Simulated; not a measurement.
Results of a calculation; reference values are marked as such.
Species: the actinium ion Ac2+. Configuration: [Rn] 7s1. Code: a radial shooting solver on a logarithmic mesh with Libxc functionals. Model: scalar-relativistic Kohn-Sham, PW91, spin-polarised, spherical densities, finite nucleus; open shells are filled with parallel spins first (spin-orbit coupling, left out, can overturn this in heavy ions); Fermi nuclear charge, rms radius 5.6697 fm.

Local quantities along the radius. ELF = 1/(1 + alpha^2) is the electron localisation function; alpha = (tau - tau_W)/tau_unif compares the Pauli kinetic energy density with that of the uniform gas (summed over spins). tau is taken from the large components.

| r (bohr) | ELF | alpha |
|---|---|---|
| 0.0006636 | 1.000 | 0.01888 |
| 0.0007726 | 1.000 | 0.01970 |
| 0.0009066 | 1.000 | 0.02075 |
| 0.001064 | 1.000 | 0.02204 |
| 0.001239 | 0.999 | 0.02356 |
| 0.001453 | 0.999 | 0.02555 |
| 0.001706 | 0.999 | 0.02805 |
| 0.001986 | 0.999 | 0.03106 |
| 0.00233 | 0.999 | 0.03513 |
| 0.002735 | 0.998 | 0.04048 |
| 0.003209 | 0.998 | 0.04765 |
| 0.003736 | 0.997 | 0.05688 |
| 0.004384 | 0.995 | 0.07038 |
| 0.005145 | 0.992 | 0.08979 |
| 0.005989 | 0.987 | 0.1168 |
| 0.007029 | 0.975 | 0.1595 |
| 0.008248 | 0.951 | 0.2263 |
| 0.009602 | 0.904 | 0.3257 |
| 0.01127 | 0.807 | 0.4892 |
| 0.01322 | 0.650 | 0.7338 |
| 0.01539 | 0.484 | 1.032 |
| 0.01807 | 0.365 | 1.319 |
| 0.0212 | 0.337 | 1.403 |
| 0.02468 | 0.395 | 1.237 |
| 0.02896 | 0.526 | 0.9492 |
| 0.03399 | 0.660 | 0.7171 |
| 0.03957 | 0.733 | 0.6034 |
| 0.04643 | 0.733 | 0.6029 |
| 0.05449 | 0.643 | 0.7451 |
| 0.06343 | 0.485 | 1.031 |
| 0.07444 | 0.360 | 1.333 |
| 0.08735 | 0.384 | 1.266 |
| 0.1025 | 0.540 | 0.9236 |
| 0.1193 | 0.676 | 0.6924 |
| 0.14 | 0.701 | 0.6530 |
| 0.1643 | 0.566 | 0.8758 |
| 0.1913 | 0.354 | 1.352 |
| 0.2245 | 0.316 | 1.470 |
| 0.2635 | 0.514 | 0.9725 |
| 0.3067 | 0.685 | 0.6777 |
| 0.36 | 0.709 | 0.6399 |
| 0.4224 | 0.584 | 0.8447 |
| 0.4918 | 0.382 | 1.273 |
| 0.5771 | 0.328 | 1.433 |
| 0.6772 | 0.507 | 0.9852 |
| 0.7884 | 0.650 | 0.7334 |
| 0.9252 | 0.611 | 0.7976 |
| 1.086 | 0.452 | 1.102 |
| 1.264 | 0.363 | 1.326 |
| 1.483 | 0.451 | 1.104 |
| 1.741 | 0.627 | 0.7709 |
| 2.026 | 0.684 | 0.6795 |
| 2.378 | 0.568 | 0.8716 |
| 2.791 | 0.360 | 1.333 |
| 3.275 | 0.302 | 1.520 |
| 3.812 | 0.472 | 1.058 |
| 4.474 | 0.761 | 0.5598 |
| 5.25 | 0.920 | 0.2954 |
| 6.112 | 0.972 | 0.1708 |
| 7.172 | 0.990 | 0.1013 |
| 8.417 | 0.994 | 0.07773 |
| 9.798 | 0.995 | 0.07360 |

On this mesh the ELF has minima near r = 0.021, 0.074, 0.22, 0.58, 1.3, 3.3 bohr, which separate the shells, and maxima near 0.046 (0.73), 0.14 (0.70), 0.36 (0.71), 0.79 (0.65), 2.0 (0.68).

Self-consistent cycle (total energy in hartree, residual of the potential): 1: -25679.53464, 2e+01; 2: -25691.07582, 9e+00; 3: -25693.24835, 1e+00; 4: -25692.98030, 3e-01; 5: -25692.98971, 6e-02; 6: -25692.99876, 1e-02; 7: -25692.99890, 3e-03; 8: -25692.99889, 3e-05; 9: -25692.99889, 2e-05; 10: -25692.99889, 6e-06; 11: -25692.99889, 1e-06; 12: -25692.99889, 8e-08; 13: -25692.99889, 4e-08; 14: -25692.99889, 1e-08.

The run behind this needed 0.43 s of wall time on one thread (processor not recorded).
